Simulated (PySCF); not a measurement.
From one molecule to another.

First species: C3H11FSi2.
Structure used (GFN2-xTB), in Å, numbered top down from 1:
```
atom  x, y, z in Å
F1     0.5891   -2.0720   -0.4209
C2    -0.4666   -1.4786    0.2417
C3    -0.5327    0.0049   -0.0585
Si4   -2.2021    0.7264    0.5243
C5     0.6400    0.7596    0.5735
Si6    2.3758    0.1809    0.0222
H7    -1.3649   -2.0064   -0.0950
H8    -0.3058   -1.6682    1.3075
H9    -0.4582    0.1111   -1.1466
H10   -2.2394    2.1443    0.1704
H11   -3.3012    0.0092   -0.1243
H12   -2.3030    0.5695    1.9765
H13    0.5629    0.6940    1.6618
H14    0.5357    1.8183    0.3258
H15    3.3060    1.2648    0.3634
H16    2.7813   -1.0230    0.7424
H17    2.3761   -0.0228   -1.4246
```

Second species: C4H7ClO2Si.
SMILES with atom numbers: `[O:1]=[CH:2][CH2:3][C:4](=[O:5])[SiH2:6][CH2:7][Cl:8]` (hydrogens: H9 on C2; H10, H11 on C3; H12, H13 on Si6; H14, H15 on C7)

Levels: B3LYP/def2-SVPD for dipole moment, HOMO energy, LUMO energy, HOMO–LUMO gap, static isotropic polarisability and electronic spatial extent ⟨r²⟩ about the centre of nuclear charge; TDDFT B3LYP/def2-SVPD for lowest singlet excitation; TDA B3LYP/def2-SVPD for lowest triplet excitation (Tamm–Dancoff); GFN2-xTB for rotational constant A and rotational constant C. Geometries: GFN2-xTB. All species are isolated and taken at one optimised geometry, non-relativistic unless stated; the electronic structure was computed with PySCF and density fitting.

Dipoles, sizes and rotational constants follow the conformer. The torsions of the flexible species, by atom-mapped SMILES:
- `[F:1][CH2:2][C@@H:3]([SiH3:4])[CH2:5][SiH3:6]`: F1–C2–C3–Si4 167°, C2–C3–C5–Si6 59°
- `[O:1]=[CH:2][CH2:3][C:4](=[O:5])[SiH2:6][CH2:7][Cl:8]`: O1–C2–C3–C4 -33°, C2–C3–C4–O5 -134°, C3–C4–Si6–C7 149°, C4–Si6–C7–Cl8 -69°

**Question.** Which has the higher HOMO energy?

**Answer.** The second: -6.96 eV against -7.84 eV, a difference of 0.88 eV.

**Question.** Which has the higher HOMO–LUMO gap?

**Answer.** The first: 7.80 eV against 4.82 eV, a difference of 2.98 eV.

**Question.** Which has the higher rotational constant C?

**Answer.** The first: 0.983 GHz against 0.747 GHz, a difference of 0.236 GHz.

**Question.** Which of the two has the higher S1 energy, and by how much?

**Answer.** The first: 6.93 eV against 3.52 eV, a difference of 3.41 eV.

**Question.** Which has the higher dipole moment?

**Answer.** The second: 3.24 D against 1.82 D, a difference of 1.42 D.

**Question.** Which of the two has the higher T1 energy, and by how much?

**Answer.** The first: 6.68 eV against 2.91 eV, a difference of 3.77 eV.

**Question.** Which has the higher ⟨r²⟩?

**Answer.** The second: 1543 bohr² against 1205 bohr², a difference of 338 bohr².

**Question.** Which has the higher rotational constant A?

**Answer.** The first: 3.204 GHz against 2.530 GHz, a difference of 0.674 GHz.

On the first: The dipole equals about 6.1 × 10⁻³⁰ C·m (1 D = 3.33564 × 10⁻³⁰ C·m). The principal polarisabilities are 79.9, 88.0 and 112.3 au; their mean is the isotropic value.

On the second: In atomic units the dipole is 1.28 e·bohr (1 au = 2.5417 D). S1 lies 1.30 eV below the HOMO–LUMO gap; its leading configuration is HOMO→LUMO+1, weight 0.77.

Run times: of two timed runs behind this (TDDFT B3LYP/def2-SVPD; inputs of 15 to 17 atoms), the shorter took 32 s of wall time and the longer 81 s, on one thread of Arm Neoverse N1 or Arm Neoverse V2. The hosts were shared with other jobs, which can slow a run.
